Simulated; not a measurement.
Input:

Input:
```yaml
crystal:
  periodic: [false, false, false]
  atoms:
    - {symbol: C, position_ang: [-0.59117901, 0.04682750, 0.01488081]}
    - {symbol: F, position_ang: [0.63603258, -0.05038036, -0.01600984]}
    - {symbol: H, position_ang: [-1.16567067, -0.88634511, 0.02648339]}
    - {symbol: H, position_ang: [-1.01154853, 1.05880341, 0.02832029]}
basis:
  gaussian:
    orbitals: def2-TZVPD
hamiltonian:
  xc: {name: BLYP}
total_charge: 1
output: {forces: true}
```

Predict the final energy.

-138.77976 Eh (BLYP/def2-TZVPD). The basis has 95 functions.
